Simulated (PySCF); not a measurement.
Match each property card to its molecule.

Structures:
1. `CC(C)O[SiH2]C[SiH3]`
2. `C=C1C(=C)[C@@H](OC)[C@@H]1F`
3. `[H]B([H])N=C=S`
4. `C=CC[C@H]1CN[SiH2]N1`

Card P (geometry PBE0-D3(BJ)/def2-SVP):
- Rotational constants A, B, C: 224.386, 2.610, 2.580 GHz
- Static isotropic polarisability (CAM-B3LYP/def2-SVPD): 61.7 au
- Lowest triplet excitation (Tamm–Dancoff) (TDA CAM-B3LYP/def2-SVPD): 3.28 eV
- Strongest line among the 10 lowest singlet transitions (TDDFT CAM-B3LYP/def2-SVPD): S6 at 6.91 eV (179 nm, f = 1.159)
- Lowest singlet excitation (TDDFT CAM-B3LYP/def2-SVPD): 3.49 eV (356 nm, f = 0.000)

Card Q (geometry PBE0-D3(BJ)/def2-SVP):
* Rotational constants A, B, C: 4.544, 0.896, 0.794 GHz
* Static isotropic polarisability (PBE0/def2-SVPD): 101.1 au
* Dipole moment (PBE0/def2-SVPD): 0.58 D
* Strongest line among the 6 lowest singlet transitions (TDDFT PBE0/def2-SVPD): S3 at 5.82 eV (213 nm, f = 0.025)
* Point group: C1
* Lowest singlet excitation (TDDFT PBE0/def2-SVPD): 5.71 eV (217 nm, f = 0.010)
* HOMO energy (PBE0/def2-SVPD): -6.58 eV

Card R (geometry PBE0-D3(BJ)/def2-SVP):
- Rotational constants A, B, C: 2.762, 0.937, 0.747 GHz
- Static isotropic polarisability (CAM-B3LYP/def2-SVPD): 107.0 au
- Dipole moment (CAM-B3LYP/def2-SVPD): 1.04 D
- HOMO energy (CAM-B3LYP/def2-SVPD): -9.38 eV
- Lowest singlet excitation (TDDFT CAM-B3LYP/def2-SVPD): 7.40 eV (168 nm, f = 0.001)

Card S (geometry PBE0-D3(BJ)/def2-SVP):
* Rotational constants A, B, C: 2.228, 1.445, 0.910 GHz
* Static isotropic polarisability (CAM-B3LYP/def2-SVPD): 91.4 au
* Strongest line among the 10 lowest singlet transitions (TDDFT CAM-B3LYP/def2-SVPD): S1 at 5.29 eV (235 nm, f = 0.296)
* Isotropic shieldings of nuclei other than C and H, by class (GIAO PBE0/pcSseg-1): 294 (1 O), 371 (1 F) ppm
* HOMO energy (CAM-B3LYP/def2-SVPD): -8.24 eV
* 13C chemical shifts (computed TMS as zero) by class (GIAO PBE0/pcSseg-1): 151.0 (1 C), 148.3 (1 C), 116.8 (1 C), 116.0 (1 C), 94.3 (1 C), 84.5 (1 C), 57.2 (1 C) ppm

All species are isolated and taken at one optimised geometry, non-relativistic unless stated. Electronic properties by PySCF. NMR classes are plain means over equivalent atoms (diastereotopic ones count apart unless rotation or inversion swaps them), as if these changed places fast.

Task: Which card belongs to which structure?

Result: P = 3, Q = 4, R = 1, S = 2. What ties each card to its structure:
- 1 (card R), C4H14OSi2, monoisotopic mass 134.1 u, 7 heavy atoms: an asymmetric top with C = 0.747 GHz, the lowest such constant on the cards; polarisability 107.0 au for 74 electrons; dipole 1.04 D.
- 2 (card S), C7H9FO, monoisotopic mass 128.1 u, 9 heavy atoms: 7 C in 7 classes; the least shielded carbon (151.0 ppm) is a fully substituted alkene carbon; an asymmetric top with C = 0.910 GHz; polarisability 91.4 au for 68 electrons.
- 3 (card P), CH2BNS, monoisotopic mass 71.0 u, 4 heavy atoms: an asymmetric top with C = 2.580 GHz, the highest such constant on the cards; polarisability 61.7 au for 36 electrons.
- 4 (card Q), C5H12N2Si, monoisotopic mass 128.1 u, 8 heavy atoms: an asymmetric top with C = 0.794 GHz; polarisability 101.1 au for 70 electrons; dipole 0.58 D.

Wall time of the runs: PBE0/pcSseg-1 NMR shielding (18 atoms), 48 s; TDDFT PBE0/def2-SVPD (20 atoms), 65 s; TDDFT CAM-B3LYP/def2-SVPD (3 runs, 6 to 21 atoms), 4.5 s to 8 min each; PBE0-D3(BJ)/def2-SVP geometry optimisation (4 runs, 6 to 21 atoms), 6.1 s to 3.4 min each. They ran on one thread of Arm Neoverse V1 or Arm Neoverse V2 (where recorded). Each time covers all that its run computed. Some hosts were shared with other jobs, which can slow a run.
